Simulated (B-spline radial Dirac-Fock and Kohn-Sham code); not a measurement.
## Bh³⁺: M4-N67N67 lines in intermediate coupling

System: Bh³⁺ in the configuration [Rn] 5f14 6d4 (predicted ground configuration).

The run's input, task.json:

```json
{"items": [{
  "Z": 107,
  "q": 3,
  "cfg": [[1, 0, 2], [2, 0, 2], [2, 1, 6], [3, 0, 2], [3, 1, 6], [3, 2, 10], [4, 0, 2], [4, 1, 6], [4, 2, 10], [4, 3, 14], [5, 0, 2], [5, 1, 6], [5, 2, 10], [5, 3, 14], [6, 0, 2], [6, 1, 6], [6, 2, 4]],
  "A": 270,
  "rrms": 5.9733,
  "do": ["binding", "quiet", "double"]
}]}
```

Run with: `python xray_run.py task.json out`

Method: Dirac-Fock energy differences between relaxed states, corrected for Breit and QED terms. Computed with an atomic code on a B-spline grid. The two-hole levels come from diagonalising the Coulomb interaction among the jj configurations; intensities are independent-particle Coulomb rates. Kinetic energies are from the vacuum level. Electron correlation is not included. Open outer shells are spectators and are not coupled to the holes.

```
kinetic energy (eV)  J  leading jj holes (weight)  leading LS term (weight)
             4039.1  0                N6N6 (0.98)                ¹S0 (0.58)
             4054.3  2                N6N6 (0.98)                ¹D2 (0.44)
             4060.4  4                N6N6 (1.00)                ³H4 (0.70)
             4075.1  1                N6N7 (1.00)                ³P1 (1.00)
             4077.4  6                N6N7 (0.99)                ¹I6 (0.93)
             4079.2  2                N6N7 (0.97)                ³P2 (0.57)
             4085.6  3                N6N7 (1.00)                ³F3 (1.00)
             4086.1  4                N6N7 (1.00)                ¹G4 (0.37)
             4088.5  5                N6N7 (1.00)                ³H5 (1.00)
             4093.8  0                N7N7 (0.98)                ³P0 (0.58)
             4105.5  2                N7N7 (0.99)                ¹D2 (0.53)
             4112.6  4                N7N7 (1.00)                ³F4 (0.60)
             4114.3  6                N7N7 (0.99)                ³H6 (0.93)
```

The intensity is shared as follows: 4077.4 eV 50.8 %, 4060.4 eV 20.6 %, 4088.5 eV 11.1 %, 4086.1 eV 7.4 %, 4054.3 eV 4.6 %, 4085.6 eV 2.6 %, 4039.1 eV 0.8 %, 4079.2 eV 0.8 %, 4075.1 eV 0.5 %, 4105.5 eV 0.4 %, 4112.6 eV 0.2 %, 4114.3 eV 0.1 %, 4093.8 eV 0.0 %.

The strongest line, by its leading LS label ¹I6, lies at 4077.4 eV. The mean weight of the leading component is 0.99 in jj and 0.71 in LS coupling, so jj labels describe these levels better.
